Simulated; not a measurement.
Values are calculated unless marked as measured or tabulated.
Rg6+, 105 electrons, occupied as [Rn] 5f13 6d6 (not the ground configuration). Code: a radial shooting solver on a logarithmic mesh with Libxc functionals. Model: scalar-relativistic Kohn-Sham, r2SCAN, spin-polarised, spherical densities, finite nucleus; open shells are filled with parallel spins first (spin-orbit coupling, left out, can overturn this in heavy ions); meta-GGA in the generalised Kohn-Sham scheme; Fermi nuclear charge, rms radius 6.05 fm (estimated from 0.836 A^(1/3) + 0.57 fm).

Unscreened Slater integrals over Kohn-Sham orbitals (cm^-1). They are taken over the spin-up orbitals.

integral    value
F0(6d,6d)  133490
F2(6d,6d)   73176
F4(6d,6d)   50096
F0(6d,6p)  147650
F2(6d,6p)   76263
G1(6d,6p)   87855
G3(6d,6p)   56083
F0(6d,5f)  162920
F2(6d,5f)   53074
F4(6d,5f)   27381
G1(6d,5f)   18054
G3(6d,5f)   16776
G5(6d,5f)   13729
F0(6p,6p)  170420
F2(6p,6p)   93967
F0(6p,5f)  198970
F2(6p,5f)   81168
G2(6p,5f)   38253
G4(6p,5f)   30836
F0(5f,5f)  275590
F2(5f,5f)  140930
F4(5f,5f)   94214
F6(5f,5f)   70129

Derived for the open shells (J is the average intra-shell exchange parameter used in DFT+U). 5f: F4/F2 = 0.668, F6/F2 = 0.498, J = (286 F2 + 195 F4 + 250 F6)/6435 = 11840 cm^-1. 6d: Racah B = F2/49 - 5 F4/441 = 925.4 cm^-1, C = 35 F4/441 = 3976 cm^-1, C/B = 4.30, F4/F2 = 0.685, J = (F2 + F4)/14 = 8805 cm^-1.

Run time: the run behind this took 0.4 s on one thread (processor not recorded).
